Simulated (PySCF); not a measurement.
Someone meant to run B3LYP/STO-3G run with PySCF on C$_{4}$H$_{12}$O$_{2}$Si (SMILES CO[Si](C)(C)OC), singlet, geometry from GFN2-xTB.

The PySCF input:
```python
from pyscf import gto, scf, dft

mol = gto.M(
    atom='''
C    -2.04448569   -1.42504237    0.50157321
O    -0.72766379   -0.96783355    0.60420261
Si   -0.03861108    0.32829990   -0.12649543
C    -0.79130443    1.98119988    0.41820792
C    -0.12304275    0.11850811   -2.02416713
O     1.47789858    0.38302498    0.45039361
C     2.43946984   -0.63436435    0.46225328
H    -2.14167265   -2.30788577    1.13463031
H    -2.28601463   -1.69261196   -0.52988191
H    -2.74855078   -0.66103992    0.83931906
H    -1.81913215    2.06843940    0.07965383
H    -0.24124933    2.82357068    0.01536447
H    -0.78920165    2.07462366    1.49947239
H     0.23206785   -0.86394160   -2.32751030
H     0,48841885    0.85714329   -2.53312402
H    -1.13675836    0.22640459   -2.39953033
H     3.26653155   -0.30236234    1.09086386
H     2.02211084   -1.55768690    0.86642662
H     2.80830569   -0.82419060   -0.54872151
''',
    basis='sto-3g',
    verbose=4,
)

mf = dft.RKS(mol)
mf.xc = 'b3lyp'
mf.kernel()
```

The log (banner, timings and long lists left out):

```
cycle= 29 E= -591.353145384698  delta_E= -0.0101  |g|= 0.498  |ddm|= 0.0483
  HOMO = -0.0371901360006494  LUMO = 0.0995393047400464  gap/eV = 3.72060
cycle= 30 E= -591.34179274158  delta_E= 0.0114  |g|= 0.644  |ddm|= 2.96
  HOMO = 0.0606810519361131  LUMO = 0.234114675027952  gap/eV = 4.71937
cycle= 31 E= -591.237756261553  delta_E= 0.104  |g|= 0.795  |ddm|= 0.353
  HOMO = 0.0601452850619807  LUMO = 0.233219596784337  gap/eV = 4.70959
cycle= 32 E= -591.238734392645  delta_E= -0.000978  |g|= 0.794  |ddm|= 0.00366
  HOMO = 0.0539477100046022  LUMO = 0.225597748071617  gap/eV = 4.67084
cycle= 33 E= -591.244580093189  delta_E= -0.00585  |g|= 0.786  |ddm|= 0.0303
  HOMO = 0.0545847783119847  LUMO = 0.223728403777492  gap/eV = 4.60263
cycle= 34 E= -591.248679963473  delta_E= -0.0041  |g|= 0.782  |ddm|= 0.0377
  HOMO = 0.0607493506618878  LUMO = 0.230574860383795  gap/eV = 4.62119
cycle= 35 E= -591.243260006907  delta_E= 0.00542  |g|= 0.788  |ddm|= 0.0303
  HOMO = 0.0426163691103131  LUMO = 0.205228579861012  gap/eV = 4.42490
cycle= 36 E= -591.262802459019  delta_E= -0.0195  |g|= 0.761  |ddm|= 0.0641
  HOMO = -0.0429722712698132  LUMO = -0.0169949209342993  gap/eV = 0.70688
cycle= 37 E= -591.427768491449  delta_E= -0.165  |g|= 0.49  |ddm|= 0.64
  HOMO = -0.318896042374645  LUMO = 0.00173396165829109  gap/eV = 8.72479
cycle= 38 E= -591.157936028432  delta_E= 0.27  |g|= 0.85  |ddm|= 3.03
  HOMO = -0.198677218871677  LUMO = 0.1493127757307  gap/eV = 9.46929
cycle= 39 E= -591.308933711734  delta_E= -0.151  |g|= 0.595  |ddm|= 0.542
  HOMO = -0.0719894380468301  LUMO = 0.038864004769532  gap/eV = 3.01648
cycle= 40 E= -591.375361385597  delta_E= -0.0664  |g|= 0.442  |ddm|= 0.317
  HOMO = -0.023321985266016  LUMO = 0.117265729034723  gap/eV = 3.82559
cycle= 41 E= -591.32856355184  delta_E= 0.0468  |g|= 0.665  |ddm|= 2.95
  HOMO = -0.021778315768887  LUMO = 0.121122983768439  gap/eV = 3.88854
cycle= 42 E= -591.325173247383  delta_E= 0.00339  |g|= 0.67  |ddm|= 0.0192
  HOMO = -0.0226263899119592  LUMO = 0.118638245215967  gap/eV = 3.84401
cycle= 43 E= -591.327505551586  delta_E= -0.00233  |g|= 0.666  |ddm|= 0.0126
  HOMO = -0.0479927641015798  LUMO = 0.0825024478796206  gap/eV = 3.55096
cycle= 44 E= -591.353806534774  delta_E= -0.0263  |g|= 0.625  |ddm|= 0.101
  HOMO = -0.0448862125993192  LUMO = 0.0871347983663356  gap/eV = 3.59247
cycle= 45 E= -591.351329338171  delta_E= 0.00248  |g|= 0.628  |ddm|= 0.0232
  HOMO = -0.0352339057725959  LUMO = 0.100411685542013  gap/eV = 3.69110
cycle= 46 E= -591.34254809536  delta_E= 0.00878  |g|= 0.642  |ddm|= 0.0356
  HOMO = -0.0854382078713292  LUMO = 0.0285753711553594  gap/eV = 3.10247
cycle= 47 E= -591.393713885295  delta_E= -0.0512  |g|= 0.555  |ddm|= 0.208
  HOMO = -0.0349902310276903  LUMO = -0.0175867425579808  gap/eV = 0.47357
cycle= 48 E= -591.391135258907  delta_E= 0.00258  |g|= 0.395  |ddm|= 2.92
  HOMO = -0.0562893360022034  LUMO = -0.00832730687527539  gap/eV = 1.30511
cycle= 49 E= -591.41915321487  delta_E= -0.028  |g|= 0.504  |ddm|= 2.91
  HOMO = -0.0371745294893654  LUMO = -0.0185228968159189  gap/eV = 0.50754
cycle= 50 E= -591.421341249638  delta_E= -0.00219  |g|= 0.502  |ddm|= 0.0651
SCF not converged.
SCF energy = -591.421341249638
```

Problem. Diagnose this run.

Solution. A coordinate of atom 15 has a decimal comma. The run doesn't converge: `SCF not converged.`. Mend: use a decimal point.
```diff
-H     0,48841885    0.85714329   -2.53312402
+H     0.48841885    0.85714329   -2.53312402
```
The mended run converges to -592.30514 Eh.
